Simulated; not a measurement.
Isomers of C10H20N2O4V (quartet), relaxed with PBE-D4/def2-SVP; total energies from the program at B2PLYP/def2-TZVP.

```
isomer                         description  energy (Eh)
     A  trans-V(NH3)2(acac)2 (C₁₀H₂₀N₂O₄V)  -1747.18373
     B    cis-V(NH3)2(acac)2 (C₁₀H₂₀N₂O₄V)  -1747.17851
```

Correlated methods freeze 21 core orbitals; core or outer-core shells of V are correlated, in sets that lack core-valence functions. Single mean-field runs in def2-TZVP are fitted with def2-universal-jkfit.

Problem. Work out the relative energies (1 Eh = 2625.5 kJ/mol) and the Boltzmann populations at 500 K from electronic energies alone (R = 8.314 J/mol/K).

Solution. ΔE: A 0.0, B 13.7 kJ/mol. RT = 4.16 kJ/mol. Factors exp(−ΔE/RT): A 1, B 0.0371; sum 1.037. Populations: A 96.4 %, B 3.6 %. Zero-point energy, vibrational entropy and symmetry numbers are left out and can shift these; an error of 4 kJ/mol changes a ratio by a factor of 2.6. Over the other density-functional and correlated levels in def2 sets, the gap between A and B ranges from -2 to 20 kJ/mol.

Cost: of two timed runs behind this (inputs of 37 atoms), the shorter took 12 s of wall time and the longer 15 s, on one NVIDIA H100 GPU, with 2 threads of AMD EPYC 7R13. The hosts and some GPUs were shared with other jobs. The program was a development build.
